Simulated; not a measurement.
Q: A nucleus of charge 87.5 with 86 electrons, 86 electrons, occupied as [Rn]. All-electron calculation, scalar-relativistic Kohn-Sham, PBE, spin-polarised, spherical densities, finite nucleus; Fermi nuclear charge, rms radius 5.7211 fm. Program: a radial shooting solver on a logarithmic mesh with Libxc functionals. Some entries of the table are withheld. Estimate them.

orbital,occ.,eigenvalue (eV),<r> (bohr),r(max) (bohr)
1s,2,-102715.8,0.01468,0.008870
2s,2,-18843.14,0.06171,0.05210
2p,6,-15912.69,0.05679,0.04395
3s,2,-4667.973,0.1592,0.1471
3p,6,-3842.914,0.1623,0.1486
3d,10,-3069.306,0.1473,0.1213
4s,2,-1143.887,0.3471,(1)
4p,6,-873.7365,0.3719,0.3491
4d,10,(2),0.3878,0.3532
4f,14,-266.9516,(3),0.3111
5s,2,(4),0.7408,0.6964
5p,6,(5),0.8363,0.7738
5d,10,-72.0405,(6),0.8937
6s,2,-40.2571,1.714,1.548
6p,6,-22.8635,2.142,1.879

A: 
(1) 4s r(max) (bohr): 0.3288
(2) 4d eigenvalue (eV): -582.4559
(3) 4f <r> (bohr): 0.3923
(4) 5s eigenvalue (eV): -240.4470
(5) 5p eigenvalue (eV): -160.2214
(6) 5d <r> (bohr): 1.014

The run behind this needed 0.32 s on one thread (processor not recorded).
